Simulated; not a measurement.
C3H11BClN, SMILES `C[NH2+][B-](C)(C)Cl`. The species carries charge 0 and has multiplicity 1. Geometry: relaxed with PBE0-D4/def2-TZVP. It is one conformer, not always the lowest.

```xyz
17

C    -0.441   -0.036    2.030
N     0.551    0.007    0.943
B     0.025   -0.345   -0.574
C     1.291   -0.126   -1.530
C    -1.268    0.532   -0.909
Cl   -0.395   -2.186   -0.428
H    -1.185    0.738    1.858
H     0.035    0.120    2.999
H    -0.926   -1.009    2.002
H     1.293   -0.664    1.132
H     0.989    0.924    0.904
H     1.592    0.929   -1.585
H     1.048   -0.434   -2.550
H     2.170   -0.710   -1.231
H    -2.132    0.315   -0.275
H    -1.066    1.610   -0.848
H    -1.580    0.335   -1.938
```

What is the dipole moment at ωB97M-V/def2-TZVPP? (Estimate.)

The program gave: 5.66 D, with components (1.76, 3.24, 4.29) D in this frame, pointing from negative to positive charge.

And with PBE, r2SCAN, B3LYP? (An estimate is asked.)

Computed: PBE 5.48 D, r2SCAN 5.62 D, B3LYP 5.63 D.

Give the Mulliken charges with ωB97M-V, PBE, r2SCAN in def2-TZVPP. (Estimate.)

Computed: 
```json
{"atom": "C1", "ωB97M-V": "-0.25", "PBE": "-0.21", "r2SCAN": "-0.12"}
{"atom": "N2", "ωB97M-V": "-0.03", "PBE": "-0.01", "r2SCAN": "0.02"}
{"atom": "B3", "ωB97M-V": "0.02", "PBE": "0.07", "r2SCAN": "0.19"}
{"atom": "C4", "ωB97M-V": "-0.39", "PBE": "-0.36", "r2SCAN": "-0.29"}
{"atom": "C5", "ωB97M-V": "-0.42", "PBE": "-0.38", "r2SCAN": "-0.30"}
{"atom": "Cl6", "ωB97M-V": "-0.26", "PBE": "-0.29", "r2SCAN": "-0.32"}
{"atom": "H7", "ωB97M-V": "0.14", "PBE": "0.11", "r2SCAN": "0.08"}
{"atom": "H8", "ωB97M-V": "0.14", "PBE": "0.11", "r2SCAN": "0.07"}
{"atom": "H9", "ωB97M-V": "0.15", "PBE": "0.12", "r2SCAN": "0.10"}
{"atom": "H10", "ωB97M-V": "0.16", "PBE": "0.17", "r2SCAN": "0.15"}
{"atom": "H11", "ωB97M-V": "0.14", "PBE": "0.16", "r2SCAN": "0.14"}
{"atom": "H12", "ωB97M-V": "0.09", "PBE": "0.07", "r2SCAN": "0.03"}
{"atom": "H13", "ωB97M-V": "0.11", "PBE": "0.10", "r2SCAN": "0.06"}
{"atom": "H14", "ωB97M-V": "0.09", "PBE": "0.07", "r2SCAN": "0.03"}
{"atom": "H15", "ωB97M-V": "0.10", "PBE": "0.08", "r2SCAN": "0.04"}
{"atom": "H16", "ωB97M-V": "0.10", "PBE": "0.07", "r2SCAN": "0.04"}
{"atom": "H17", "ωB97M-V": "0.11", "PBE": "0.10", "r2SCAN": "0.06"}
```

B3LYP here is the variant with VWN-RPA as its local correlation; programs differ in this.

Wall times of runs on this molecule (17 atoms): PBE0-D4/def2-TZVPP single point, 7 s; B97M-V/def2-TZVPP single point, 19 s; wB97M-V/def2-TZVPP single point, 24 s; PBE0-D4/def2-TZVP relaxation, 58 s. They ran on 4 threads of Arm Neoverse V1. The hosts were shared with other jobs. The program was a development build.
